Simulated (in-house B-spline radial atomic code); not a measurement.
# RPA and G0W0 on PBE0: Lr⁺

Configuration [Rn] 5f14 7s2, mean-field start PBE0. Computed with a B-spline radial code for spherical atoms: all electrons, scalar-relativistic (spin-free one-electron X2C), finite nucleus, each spin shell either full or empty, empty states to l = 9 with an (l + 1/2)⁻⁴ tail; G0W0 by contour deformation at full frequency.

Without the two-electron picture change, the correlation of inner shells comes somewhat too large for so heavy an element.

Command:
```bash
python run_gw.py task.json out
```
Settings (radii: box in bohr, nucleus in fm):
```
Z                        103
electrons                102
configuration            [Rn] 5f14 7s2
hamiltonian              x2c
method                   pbe0
lmax                     9
rms_radius               5.94651
spin_polarised           False
box_radius               23.78
intervals                69
ion_configuration        [Rn] 5f14 7s1
```

Time taken, with all properties: 22 s on 1 thread of Arm Neoverse V2, with other jobs on the host.

Energies (hartree):

```
                                     term         value
                         mean-field total  -37554.30269
Hartree-Fock functional on these orbitals  -37543.32766
                      direct second order       -11.377
                    second-order exchange         2.723
                         SOSEX correction        2.5364
```

What is the RPA correlation energy, and what remains with SOSEX?

RPA gives -9.8107 hartree (-2.62 eV per electron); RPA + SOSEX gives -7.2743, and the second-order doubles -8.654 hartree (no singles). SOSEX takes back 26 % of the RPA value.

Quasi-particle levels (eV):

| level | occupied | mean field | Σx - vxc | Σc | QP weight | G0W0 |
| --- | --- | --- | --- | --- | --- | --- |
| 7s | yes | -12.039 | -1.09 | ? | ? | ? |
| 6d | no | -6.915 | 4.18 | -2.20 | 0.861 | -4.935 |

G0W0 = mean field + (Σx - vxc) + Σc, with Σc (partial-wave tail included) taken at the quasi-particle energy. Only the outer levels were computed. Levels of low weight are left out.

Where does G0W0 put 7s?

At -14.692 eV, with Σc = -1.56 eV and a quasi-particle weight of 0.923. The tabulated removal energy is 14.54 ± 0.04 eV (NIST, tabulated theory); the calculation leaves out spin-orbit coupling, Breit and QED terms, and what these don't explain is the method's own error.

What does it cost to remove one electron (to [Rn] 5f14 7s1) by differences of total energies, each species on its own start (correlation terms add to the Hartree-Fock functional)?

PBE0 14.293 eV, Hartree-Fock functional 12.980 eV, + RPA 14.698 eV, + RPA + SOSEX 14.342 eV, + second order 15.573 eV. Tabulated: 14.54 ± 0.04 eV (NIST, tabulated theory); the calculation leaves out spin-orbit coupling, Breit and QED terms, and what these don't explain is the method's own error.
